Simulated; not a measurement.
The numbers below are computed, except where a source is named.
The mean radii <r> (bohr) of the occupied orbitals of an atom or ion are listed with their occupations. Code: a radial shooting solver on a logarithmic mesh with Libxc functionals. Model: scalar-relativistic Kohn-Sham, PBE, spin-polarised, spherical densities, finite nucleus; Fermi nuclear charge, rms radius of each element as measured or else 0.836 A^(1/3) + 0.57 fm.

orbital  occ.      <r>
1s up       1  0.01388
1s down     1  0.01388
2s up       1  0.05827
2s down     1  0.05827
2p up       3  0.05412
2p down     3  0.05412
3s up       1   0.1503
3s down     1   0.1503
3p up       3   0.1543
3p down     3   0.1543
3d up       5   0.1403
3d down     5   0.1403
4s up       1   0.3260
4s down     1   0.3260
4p up       3   0.3506
4p down     3   0.3506
4d up       5   0.3642
4d down     5   0.3642
4f up       7   0.3622
4f down     7   0.3622
5s up       1   0.6826
5s down     1   0.6819
5p up       3   0.7684
5p down     3   0.7672
5d up       5   0.9070
5d down     5   0.9040
6s up       1    1.489
6s down     1    1.490
6p up       3    1.785
6p down     2    1.795
5f up       2    1.429
7p up       1    3.931

Name the element and its charge. Open shells, if any, are filled with parallel spins first.

Answer. Z = 91, protactinium, charge +3: Pa3+ in [Hg] 5f2 6p5 7p1. The 1s radius gives Z: for a bare nucleus <r> = (2 gamma + 1)/(2Z) with gamma = sqrt(1 - (Z/c)^2), 0.01371 bohr for Z = 91, and screening makes it slightly larger (0.01388 here). The occupations add up to 88, and the charge is Z minus that.

Cost: the calculation behind this took 0.33 s of wall time on one thread (processor not recorded).
